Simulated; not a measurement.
Computed with an electronic-structure code on PBE0-D4/def2-TZVP structures; ΔE is electronic, products minus reactants. CCSD(T)/CBS is the MP2 limit (def2-TZVPP, def2-QZVPP) plus CCSD(T) − MP2 in def2-TZVPP, frozen cores. Each species was taken in one conformer, which may not be the lowest.

`N[SiH2][SiH2]N` + `CB/C(F)=C\O` → `N[SiH2][SiH](N)O` + `C=C(F)BC`  (redistribution)

`N[SiH2][SiH2]N`:

Z-matrix (Å, degrees):
```
Si
Si 1 2.351
N 1 1.729 2 104.4
H 1 1.490 2 112.5 3 116.6
H 1 1.497 2 110.7 3 -125.3
N 2 1.729 1 104.4 3 -7.1
H 2 1.490 1 112.5 3 109.5
H 2 1.497 1 110.7 3 -132.4
H 3 1.009 1 117.6 2 -43.4
H 3 1.008 1 120.2 2 176.3
H 6 1.008 2 120.2 1 176.3
H 6 1.009 2 117.6 1 -43.4
```

`CB/C(F)=C\O`:

```xyz
12

C    -1.378   -1.620    0.201
B    -0.672   -0.238    0.322
C     0.648    0.081   -0.370
F     1.248   -0.880   -1.133
C     1.335    1.238   -0.329
O     0.923    2.310    0.362
H    -0.853   -2.351   -0.416
H    -1.531   -2.046    1.200
H    -2.390   -1.483   -0.199
H    -1.157    0.639    0.979
H     2.272    1.327   -0.876
H     1.556    3.023    0.256
```

`N[SiH2][SiH](N)O`:

Z-matrix (Å, degrees):
```
Si
Si 1 2.355
N 1 1.741 2 106.5
H 1 1.490 2 111.0 3 -114.7
H 1 1.497 2 112.0 3 126.3
O 2 1.655 1 115.0 3 -100.5
N 2 1.710 1 101.4 3 22.1
H 2 1.486 1 113.1 3 143.8
H 3 1.009 1 118.3 2 62.4
H 3 1.009 1 118.0 2 -161.8
H 6 0.959 2 116.3 1 64.9
H 7 1.008 2 119.5 1 1.8
H 7 1.006 2 124.9 1 163.7
```

`C=C(F)BC`:

```xyz
11

C     1.489   -0.141   -0.958
C     1.137    0.258    0.263
F     2.120    0.701    1.082
B    -0.298    0.264    0.847
C    -1.551   -0.200    0.055
H     0.731   -0.500   -1.640
H     2.519   -0.117   -1.295
H    -0.425    0.653    1.973
H    -2.063   -0.990    0.617
H    -2.276    0.624    0.020
H    -1.383   -0.553   -0.963
```

```csv
level,ΔE (kcal/mol)
SCS-MP2/def2-TZVPP,-42.4
HF/def2-QZVPP,-42.6
```

Q: What does CCSD(T)/CBS give? (An estimate is asked.)

A: Computed: -42.5 kcal/mol. The listed levels differ from it by 0.1, -0.1 kcal/mol.

Largest T1 diagnostic among the species: 0.013.

From PBE to PBE0 (25 % exact exchange), in def2-TZVPP and without D4, ΔE moves by −1.8 kcal/mol.

CCSD(T)/CBS has its own doubt, a few kJ/mol and more with outer-core shells, so smaller differences from it don't rank the levels.

Wall times of runs on species here (11 to 13 atoms): PBE0-D4/def2-TZVPP single point (4 runs), 1.1 to 2.3 s each; MP2/def2-QZVPP single point (4 runs), 10 to 22 s each; PBE0-D4/def2-TZVP relaxation (4 runs), 9 to 52 s each; CCSD(T)/def2-TZVPP single point (4 runs), 29 s to 3.2 min each; PBE0-D4/def2-TZVP vibrational analysis (3 runs), 59 to 72 s each. They ran on 4 threads of various AMD EPYC, Arm Neoverse and Intel Xeon processors. The hosts were shared with other jobs. The program was a development build.
